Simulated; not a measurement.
P+, 14 electrons, occupied as [Ne] 3s1.5 3p2.5 (fractional occupations, a model configuration).

All-electron calculation, Dirac Kohn-Sham, PBE, spin-unpolarised, spherical densities, point nucleus; open shells fill j = l - 1/2 first. Program: a radial shooting solver on a logarithmic mesh with Libxc functionals.

Energy parts (hartree):
part                      energy
total                 -341.38094
kinetic                342.65551
electron-nucleus      -809.09972
Hartree                147.75913
exchange-correlation   -22.69585

Orbitals (lengths in bohr, moments of r in powers of bohr; <r^-3> diverges for s and p1/2; r(max) is where P^2 peaks):
| orbital | occ. | eigenvalue (hartree) | <r^-3> | <r^4> | r(max) | <r^2> |
|---|---|---|---|---|---|---|
| 1s1/2 | 2 | -77.01075 | - | 0.0005400 | 0.06763 | 0.01445 |
| 2s1/2 | 2 | -6.81052 | - | 0.1896 | 0.4188 | 0.3216 |
| 2p1/2 | 2 | -5.01447 | - | 0.1886 | 0.3529 | 0.2933 |
| 2p3/2 | 4 | -4.98073 | 62.95 | 0.1917 | 0.3546 | 0.2959 |
| 3s1/2 | 1.5 | -0.86805 | - | 23.59 | 1.546 | 3.796 |
| 3p1/2 | 2 | -0.53460 | - | 48.73 | 1.744 | 5.276 |
| 3p3/2 | 0.5 | -0.53215 | 4.619 | 49.31 | 1.750 | 5.308 |
| 3d3/2 | 0 | -0.14776 | 0.1172 | 578.4 | 2.754 | 16.88 |
| 3d5/2 | 0 | -0.14772 | 0.1169 | 579.0 | 2.755 | 16.89 |

The highest occupied level is 3p3/2 at -14.481 eV. Summed over all electrons, <r^2> = 21.34 bohr^2, which gives a Langevin (diamagnetic) susceptibility term of -16.9 x 10^-6 cm^3/mol.

The calculation behind this took 0.06 s of wall time on one thread (processor not recorded).
